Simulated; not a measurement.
Start from `[PH2][Al]1[BH][CH2]1` and change one atom or group to get `[F][Al]1[BH][CH2]1`.

PBE0-D4/def2-TZVP geometries, multiplicity 1. Each molecule was computed in one conformer, which needn't be the lowest.

```tsv
property	`[PH2][Al]1[BH][CH2]1`
ideal-gas entropy at 298 K and 1 bar (rigid rotor, harmonic PBE0-D4/def2-TZVP) / J/(mol·K)	340
LUMO energy (ωB97M-V/def2-TZVPP) / eV	0.38
LUMO energy (PBE/def2-TZVPP) / eV	-2.03
size of the dipole moment (B3LYP/def2-TZVPP) / D	1.97
size of the dipole moment (ωB97M-V/def2-TZVPP) / D	2.04
LUMO energy (B3LYP/def2-TZVPP) / eV	-1.48
```

Task: Give the same properties after the change, and the shifts. (Estimate.)

Result: the program gave:
| property | `[F][Al]1[BH][CH2]1` | shift |
| --- | --- | --- |
| ideal-gas entropy at 298 K and 1 bar (rigid rotor, harmonic PBE0-D4/def2-TZVP) / J/(mol·K) | 306 | -34 |
| LUMO energy (ωB97M-V/def2-TZVPP) / eV | 0.06 | -0.32 |
| LUMO energy (PBE/def2-TZVPP) / eV | -2.55 | -0.52 |
| size of the dipole moment (B3LYP/def2-TZVPP) / D | 0.51 | -1.46 |
| size of the dipole moment (ωB97M-V/def2-TZVPP) / D | 0.64 | -1.40 |
| LUMO energy (B3LYP/def2-TZVPP) / eV | -1.96 | -0.48 |

With PBE0 the HOMO falls by 0.78 eV and the LUMO falls by 0.42 eV, so the gap widens by about 0.36 eV. PBE moves the HOMO by -0.73 eV and ωB97M-V by -0.88 eV. The zero-point energy changes by -39.3 kJ/mol with -6 modes. Dipoles are sizes alone; their direction can turn.

B3LYP here is the variant with VWN-RPA as its local correlation; programs differ in this.

Wall times of runs on species here (7 to 9 atoms): PBE0-D4/def2-TZVPP single point (2 runs), 2.4 to 4.5 s each; B97M-V/def2-TZVPP single point (2 runs), 8 to 11 s each; wB97M-V/def2-TZVPP single point (2 runs), 9 to 15 s each; PBE0-D4/def2-TZVP relaxation (2 runs), 28 to 67 s each; PBE0-D4/def2-TZVP vibrational analysis (2 runs), 70 s to 3.2 min each. They ran on 2 threads of Arm Neoverse V1 or Intel Xeon Platinum 8175M. The hosts were shared, and the program was a development build.
